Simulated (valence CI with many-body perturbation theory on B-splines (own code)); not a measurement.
Sensitivity of CI+MBPT for At XLV

Calculated by valence CI with perturbative core correlation (CI+MBPT): five valence electrons over a frozen Dirac-Fock core [Kr], a basis of 6 s, 6 p, 5 d, 5 f, 1 g functions for each j, with the one-electron correlation potential Σ1 (screened to all orders), the two-electron term Σ2, the three-electron term Σ3, Breit, model QED; selected single and double excitations, second order for the rest, scaled by the run's own slope (own B-spline code, finite nucleus).

No measured spectrum was set against this ion. As an estimate, large intervals hold to a few tenths of a per cent, small ones and those within an open d or f shell to about a per cent. Only levels of the ground parity were solved; by the run's estimate the other parity begins above the list, which can be wrong where configurations are misplaced.

The reference run has the lowest level (4d3/2^4 4d5/2) J=5/2 and an ionisation energy of 2267.92 eV. Its largest variational space holds 10000 state functions.

Levels are named by their leading jj configuration (3d3/2^4 stands for four electrons in 3d with j = 3/2), which in mixed levels can hold well under half, so a name can repeat and another be missing. Letters in brackets count levels of one name in rising energy.

Changed runs:
A. Breit term on → off; QED terms on → off
B. scale of Σ2 1 → 1.2
C. correlating orbitals by l 3 3 3 3 1 → 4 4 0 0 0; Breit term on → off
D. correlating orbitals by l 3 3 3 3 1 → 2 2 1 1 0; natural orbitals for correlation on → off (bad on purpose)

Excitation energies of the reference run in cm⁻¹, and shifts in cm⁻¹:

```csv
Level,Reference,A,B,C,D
(4d3/2^3 4d5/2^2) J=5/2 [a],251970,+4603,+363,+4613,-747
(4d3/2^3 4d5/2^2) J=7/2 [a],296663,+5318,-109,+6229,+118
(4d3/2^3 4d5/2^2) J=3/2 [a],302622,+4338,+191,+5322,+193
(4d3/2^3 4d5/2^2) J=11/2,306253,+7008,-467,+7779,-48
(4d3/2^3 4d5/2^2) J=9/2,323687,+6075,-438,+7395,+493
(4d3/2^3 4d5/2^2) J=5/2 [b],336740,+5345,-245,+7102,+919
(4d3/2^3 4d5/2^2) J=1/2,349961,+4723,-79,+6619,+1034
(4d3/2^3 4d5/2^2) J=7/2 [b],352821,+5434,-513,+7331,+1055
(4d3/2^3 4d5/2^2) J=3/2 [b],418022,+4432,+168,+7324,+1959
(4d3/2^2 4d5/2^3) J=5/2 [a],544689,+9030,+622,+9855,-702
(4d3/2^2 4d5/2^3) J=7/2 [a],578375,+9985,+119,+11436,-123
(4d3/2^2 4d5/2^3) J=11/2,584346,+11559,-241,+12798,-355
Ionisation energy (eV),2267.92,+0.95,+0.72,+0.85,-0.23
```

Cost: 5 timed runs behind this took 33 to 62 s of wall time each (median 60 s), on one thread of Arm Neoverse V2. The hosts were shared with other jobs.
